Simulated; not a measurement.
The structure below was handed to an optimiser as a first guess. GeH3Cl, start shape: square planar, trans Cl/H, H/H.

```xyz
5

Ge     0.0000     0.1459     0.0000
H      1.5515     0.1459     0.0000
H      0.0000     1.6974     0.0000
H     -1.5515     0.1459     0.0000
Cl     0.0000    -2.1351     0.0000
```
Charge 0, spin multiplicity 1.

The numbers are results of PBE/def2-TZVP, restricted as run, not measurements.

After 6 energy evaluations the energy has fallen by 15.09 kJ/mol and the intended bonds are there, in a shape that is four-coordinate with largest angles of 180° and 166°, trans Cl/H, H/H. The end point (C2v): first-order saddle, 1086i cm⁻¹. The lowest imaginary mode moves mainly H3, H2, H4. The symmetry of the start probably held the run here.
Followed downhill from there, the structure relaxes by a further 271.3 kJ/mol and now the bonds are those of the previous point, in a shape that is tetrahedral (now against before: Cl–Ge 2.17 against 2.35 Å; Ge–H 1.54 against 1.56/1.61 Å; sorted bond angles differing by up to 73°). The end point (C3v): minimum.

Final distances Ge1–H2 1.543 Å, Ge1–H3 1.543 Å, Ge1–H4 1.543 Å, Ge1–Cl5 2.174 Å; angles at Ge1 107, 107, 107, 112, 112, 112°.

Bonds are judged by distance (1.2 times the sum of covalent radii, 1.32 for bridging hydrogen, 1.5 where pieces are held stiffly; atoms across a flat four-ring of two O, N, S or halogen bridges, and doubly bridged s-block atoms, are not joined).
